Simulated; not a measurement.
Start from `C[S][Hf]([F])([F])[F]` and change one atom or group to get `[CH3][Hf]([F])([F])[F]`.

PBE0-D4/def2-TZVP geometries, multiplicity 1. Each molecule was computed in one conformer, which needn't be the lowest. `C[S][Hf]([F])([F])[F]` holds a close contact that its SMILES doesn't draw: H···Hf 2.70 Å.

Elements past krypton have def2 core potentials.

```json
{"property": "HOMO energy (ωB97M-V/def2-TZVPP) / eV", "`C[S][Hf]([F])([F])[F]`": "-9.75"}
{"property": "HOMO energy (PBE0/def2-TZVPP) / eV", "`C[S][Hf]([F])([F])[F]`": "-7.61"}
{"property": "HOMO energy (PBE/def2-TZVPP) / eV", "`C[S][Hf]([F])([F])[F]`": "-6.39"}
{"property": "HOMO–LUMO gap (PBE/def2-TZVPP) / eV", "`C[S][Hf]([F])([F])[F]`": "4.30"}
{"property": "LUMO energy (ωB97M-V/def2-TZVPP) / eV", "`C[S][Hf]([F])([F])[F]`": "0.66"}
{"property": "LUMO energy (B3LYP/def2-TZVPP) / eV", "`C[S][Hf]([F])([F])[F]`": "-1.45"}
```

Give the same properties after the change, and the shifts. (Estimate.)

The program gave:
```
                             property  `[CH3][Hf]([F])([F])[F]`  shift
HOMO energy (ωB97M-V/def2-TZVPP) / eV                    -10.76  -1.01
   HOMO energy (PBE0/def2-TZVPP) / eV                     -8.51  -0.90
    HOMO energy (PBE/def2-TZVPP) / eV                     -7.15  -0.76
  HOMO–LUMO gap (PBE/def2-TZVPP) / eV                      5.60   1.30
LUMO energy (ωB97M-V/def2-TZVPP) / eV                      0.60  -0.06
  LUMO energy (B3LYP/def2-TZVPP) / eV                     -0.89   0.56
```

With PBE0 the HOMO falls by 0.90 eV and the LUMO rises by 0.60 eV, so the gap widens by about 1.50 eV. PBE moves the HOMO by -0.76 eV and ωB97M-V by -1.01 eV.

B3LYP here is the variant with VWN-RPA as its local correlation; programs differ in this.

Positive LUMOs are unbound, so they and the gaps depend on the basis.

Wall times of runs on species here (8 to 9 atoms): PBE0-D4/def2-TZVPP single point (2 runs), 1.9 to 6 s each on 2 to 4 threads; B97M-V/def2-TZVPP single point (2 runs), 7 to 16 s each on 2 to 4 threads; wB97M-V/def2-TZVPP single point (2 runs), 8.5 to 20 s each on 2 to 4 threads; PBE0-D4/def2-TZVP relaxation (2 runs), 16 to 92 s each on 2 to 4 threads, plus one NVIDIA H100 GPU for one of the runs; PBE0-D4/def2-TZVP vibrational analysis, 71 s on 4 threads. The processor was Arm Neoverse V2 (where recorded). Some hosts and some GPUs were shared, and the program was a development build.
